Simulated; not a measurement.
Sr, 38 electrons, occupied as [Kr] 5s2 (the NIST ground configuration).

Method: Dirac Kohn-Sham, LDA (Slater exchange, Perdew-Wang correlation), spin-unpolarised, spherical densities, point nucleus; computed with a radial shooting solver on a logarithmic mesh with Libxc functionals.

Energy parts (eV):
part                       energy
total                  -86426.631
kinetic                 88999.294
electron-nucleus      -208665.895
Hartree                 35997.613
exchange-correlation    -2757.643

Orbitals (lengths in bohr, moments of r in powers of bohr):
1s1/2: occ. 2; eigenvalue (eV) -15906.47; <1/r> 38.95
2s1/2: occ. 2; eigenvalue (eV) -2153.934; <1/r> 8.767
2p1/2: occ. 2; eigenvalue (eV) -1961.811; <1/r> 8.746
2p3/2: occ. 4; eigenvalue (eV) -1893.530; <1/r> 8.406
3s1/2: occ. 2; eigenvalue (eV) -332.5350; <1/r> 2.930
3p1/2: occ. 2; eigenvalue (eV) -262.7444; <1/r> 2.824
3p3/2: occ. 4; eigenvalue (eV) -252.2536; <1/r> 2.741
3d3/2: occ. 4; eigenvalue (eV) -129.2512; <1/r> 2.520
3d5/2: occ. 6; eigenvalue (eV) -127.4190; <1/r> 2.499
4s1/2: occ. 2; eigenvalue (eV) -40.9022; <1/r> 0.9969
4p1/2: occ. 2; eigenvalue (eV) -23.6558; <1/r> 0.8656
4p3/2: occ. 4; eigenvalue (eV) -22.4744; <1/r> 0.8434
5s1/2: occ. 2; eigenvalue (eV) -3.6410; <1/r> 0.2985
4d3/2: occ. 0; eigenvalue (eV) -1.4320; <1/r> 0.4107
4d5/2: occ. 0; eigenvalue (eV) -1.3844; <1/r> 0.4051
5p1/2: occ. 0; eigenvalue (eV) -1.3649; <1/r> 0.2190
5p3/2: occ. 0; eigenvalue (eV) -1.2971; <1/r> 0.2145
6s1/2: occ. 0; eigenvalue (eV) -0.0892; <1/r> 0.09182

The highest occupied level is 5s1/2 at -3.641 eV. Summed over all electrons, <r^2> = 68.51 bohr^2, which gives a Langevin (diamagnetic) susceptibility term of -54.3 x 10^-6 cm^3/mol. The density falls to 0.001 e/bohr^3 at r = 5.23 bohr. For comparison, the ionisation energy in NIST's Atomic Spectra Database is 5.695 eV (measured). In exact Kohn-Sham theory the highest level is minus the ionisation energy, but local and semilocal functionals leave it too shallow, through self-interaction and a potential that decays too fast; potentials with the right tail come closer.

Run on one thread of a shared host, so times are rough (Arm Neoverse N1): 0.19 s of CPU time, 0.19 s wall, 14 iterations on 2728 mesh points.
